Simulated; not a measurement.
Reactions of `C[O][Sn]([Cl])([Cl])[SeH]`.

Calculated with an electronic-structure code (gas phase, PBE0-D4/def2-TZVP geometries, no zero-point term in ΔE). CCSD(T)/CBS is the MP2 limit (def2-TZVPP, def2-QZVPP) plus CCSD(T) − MP2 in def2-TZVPP, frozen cores. This one scheme is used for every species. Functionals use def2-TZVPP. Elements past krypton have def2 core potentials. For Ga, Se, Sn outer-core shells are correlated without core-valence functions, which leaves a few kJ/mol of doubt a bond. Scalar relativity is left out up to krypton. One conformer a species, not always the lowest.

| reaction | PBE-D4 (kJ/mol) | PBE0-D4 (kJ/mol) | B2PLYP (kJ/mol) | ωB97X-V (kJ/mol) | CCSD(T)/CBS(def2) (kJ/mol) |
| --- | --- | --- | --- | --- | --- |
| `C[O][Sn]([Cl])([Cl])[SeH]` + H₂O → `C[O][Sn]([OH])([Cl])[Cl]` + H₂Se | 67 | 70 | 58 | 56 | 66 |
| `C[O][Sn]([Cl])([Cl])[SeH]` + `O[SiH](O)F` → `O[Si](O)(F)[SeH]` + `C[O][SnH]([Cl])[Cl]` | 19 | 18 | 25 | 17 | 25 |
| `C[O][Sn]([Cl])([Cl])[SeH]` + `[OH][GaH][F]` → `[F][GaH][SeH]` + `C[O][Sn]([OH])([Cl])[Cl]` | 15 | 15 | 15 | 13 | 16 |
| `C[O][Sn]([Cl])([Cl])[SeH]` + H₂ → `C[O][SnH]([Cl])[Cl]` + H₂Se | 63 | 59 | 55 | 52 | 64 |
| `C[O][Sn]([Cl])([Cl])[SeH]` + acetylene → `C#C[SeH]` + `C[O][SnH]([Cl])[Cl]` | 113 | 116 | 116 | 113 | 126 |
| `C[O][Sn]([Cl])([Cl])[SeH]` → `[Cl][SnH]([Cl])[SeH]` + `C=O` | 131 | 137 | 122 | 134 | 137 |
| `C[O][Sn]([Cl])([Cl])[SeH]` + `[SnH4]` → `[SeH][SnH3]` + `C[O][SnH]([Cl])[Cl]` | 5 | 2 | 1 | 0 | 0 |
| `C[O][Sn]([Cl])([Cl])[SeH]` + `CCS` → `C[O][Sn]([SH])([Cl])[Cl]` + `CC[SeH]` | 14 | 15 | 13 | 13 | 14 |
| `C[O][Sn]([Cl])([Cl])[SeH]` + H₂Se → `[SeH][SeH]` + `C[O][SnH]([Cl])[Cl]` | 72 | 75 | 75 | 74 | 84 |
| `C[O][Sn]([Cl])([Cl])[SeH]` + `O[SiH]1CN1` → `C[O][SnH]([Cl])[Cl]` + `O[Si]1([SeH])CN1` | 17 | 16 | 21 | 16 | 22 |

Largest T1 diagnostic: 0.015, for `C=O`.

Wall times of runs on species here (2 to 10 atoms): PBE-D4/def2-TZVPP single point (22 runs), 0.1 to 8 s each on 2 to 4 threads, plus one NVIDIA H100 GPU for 3 of the runs; PBE0-D4/def2-TZVP vibrational analysis (18 runs), 0.15 s to 3.1 min each on 2 to 4 threads. They ran on various AMD EPYC, Arm Neoverse and Intel Xeon processors (where recorded). Some hosts and some GPUs were shared, so the times are rough. The program was a development build.
